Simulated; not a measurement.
## Cost against result

Saddle point of CH$_{9}$NOSi, singlet (CH₇NOSi ([CH3][O][SiH2][NH2]) + H₂ → CH₆OSi ([CH3][O][SiH3]) + NH₃; bonds formed: Si1–H8, N2–H7; bonds broken: Si1–N2, H7–H8), PBE0-D4/def2-TZVP structure:

```
atom    x (Å)    y (Å)    z (Å)
 Si1  -0.3508  -0.6613   0.5718
  N2   1.4568  -1.1704   0.5665
  O3  -1.0175   0.0181  -0.7660
  C4  -1.0338   1.3629  -1.1757
  H5  -0.7180  -0.3294   1.9723
  H6  -0.9423  -2.0241   0.3714
  H7   1.4574   0.0265   0.7488
  H8   0.7102   0.8832   0.7164
  H9   1.7616  -1.8746   1.2311
 H10   1.8170  -1.3891  -0.3558
 H11  -0.1468   1.9017  -0.8285
 H12  -1.0717   1.3880  -2.2673
 H13  -1.9221   1.8685  -0.7849
```

Barriers are electronic and count from the start structure reached by relaxing down the imaginary mode.

Basis: as named in each row; cores frozen in the correlated methods. B3LYP uses VWN-RPA correlation. Extrapolation: Hartree–Fock as exp(−7.88 √X), correlation as X^−2.97.

Times are rough, for one single point on 4 threads of a shared host (Arm Neoverse V1).

The estimate by CCSD(T) at an estimated basis limit (MP2 extrapolated from triple and quadruple zeta, plus CCSD(T) − MP2 in triple zeta) is 51.82 kcal/mol.

```csv
method,basis,time (s),barrier (kcal/mol),method less estimate
HF,STO-3G,under 1,86.76,34.94
PBE-D4,STO-3G,under 1,47.37,-4.45
SPW92,def2-SVP,under 1,29.17,-22.65
B3LYP-D4,6-31G,under 1,49.61,-2.21
PBE-D4,def2-SVP,under 1,37.84,-13.98
PBE0-D4,def2-SVP,under 1,41.65,-10.17
SPW92,def2-TZVPP,1,33.14,-18.68
PBE-D4,def2-TZVPP,2,41.74,-10.08
BLYP-D4,def2-TZVPP,2,47.33,-4.49
B3LYP-D4,def2-TZVPP,2,49.54,-2.28
BHLYP-D4,def2-TZVPP,2,53.65,1.83
PBE0-D4,def2-TZVPP,2,45.05,-6.77
CAM-B3LYP-D4,def2-TZVPP,3,50.35,-1.47
wB97M-V,def2-SVP,4,44.70,-7.12
r2SCAN-D4,def2-TZVPP,4,45.86,-5.96
CCSD(T),def2-SVP,4,49.70,-2.12
r2SCAN0-D4,def2-TZVPP,4,47.86,-3.96
B2PLYP,def2-TZVPP,5,51.46,-0.36
RPA on PBE,def2-TZVPP,5,51.48,-0.34
PBE-QIDH,def2-TZVPP,5,48.84,-2.98
wB97X-V,def2-TZVPP,7,50.25,-1.57
wB97M-V,def2-TZVPP,8,49.57,-2.25
B97M-V,def2-TZVPP,8,46.25,-5.57
MP2,def2-QZVPP,22,51.92,0.10
CCSD(T),def2-TZVPP,130,51.41,-0.41
```

All methods are single points on the PBE0-D4 structures.

The T1 diagnostic stays at or below 0.012.

Labels in which every atom is bracketed show which atoms are joined, not bond orders.
